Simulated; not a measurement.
The numbers below are computed, except where a source is named.
Species: Se4+. Configuration: [Ar] 3d10 4s2 (the NIST ground configuration).

Level of theory: scalar-relativistic Kohn-Sham, LDA (Slater exchange, Perdew-Wang correlation), spin-polarised, spherical densities, point nucleus (a radial shooting solver on a logarithmic mesh with Libxc functionals).

Energy parts (eV):
| part | energy |
|---|---|
| total | -65931.023 |
| kinetic | 67258.996 |
| electron-nucleus | -157492.327 |
| Hartree | 26564.638 |
| exchange-correlation | -2262.330 |

Orbitals (lengths in bohr, moments of r in powers of bohr; r(90%) holds 90 % of the orbital's charge):
orbital,occ.,eigenvalue (eV),<1/r>,<r^2>,r(90%)
1s,2,-12536.65,34.51,0.002623,0.0789
2s,2,-1656.754,7.620,0.04541,0.303
2p,6,-1465.090,7.471,0.03591,0.280
3s,2,-264.1825,2.488,0.3802,0.857
3p,6,-204.1851,2.339,0.4072,0.902
3d,10,-104.6600,2.045,0.4838,1.03
4s,2,-62.1916,0.8399,2.832,2.30
4p,0,-48.5033,0.7377,3.602,2.61
5s,0,-25.7946,0.4044,12.40,4.71

The highest occupied level is 4s at -62.192 eV. The density falls to 0.001 e/bohr^3 at r = 2.92 bohr.

Run time: the calculation behind this needed 0.19 s of wall time on one thread (processor not recorded).
